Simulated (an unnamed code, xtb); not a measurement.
One start relaxed at several levels (xtb for GFN2-xTB, else the unnamed code in def2-TZVP; correlated levels with the program's default frozen cores; the unnamed code runs restricted): Al(O)H, start shape: linear.

```xyz
3

Al    -0.0172    -0.0366    -0.0385
O      0.5167     1.0953     1.1528
H     -0.4994    -1.0587    -1.1144
```
Charge 0, spin multiplicity 1.

Bonds are judged by distance (1.2 times the sum of covalent radii, 1.32 for bridging hydrogen, 1.5 where pieces are held stiffly; atoms across a flat four-ring of two O, N, S or halogen bridges, and doubly bridged s-block atoms, are not joined).

```
level     first stationary point  lowering from it (kcal/mol)     final structure  point group  Al–O bonds (Å)  Al–H bonds (Å)  lowest mode (cm⁻¹)  rough cost (core-s, shared machine)
--------  ----------------------  ---------------------------  ------------------  -----------  --------------  --------------  ------------------  -----------------------------------
GFN2-xTB                 minimum                          0.0  same bonds, linear          C∞v           1.563           1.530                 596                                    -
HF                       minimum                          0.0  same bonds, linear          C∞v           1.564           1.553                 493                                   10
MP2                      minimum                          0.0  same bonds, linear          C∞v           1.618           1.562                 422                                   30
CCSD(T)                  minimum                          0.0  same bonds, linear          C∞v           1.609           1.566                 408                                  100
```

CCSD(T): The T1 diagnostic is 0.031, a warning sign for a single-reference method.
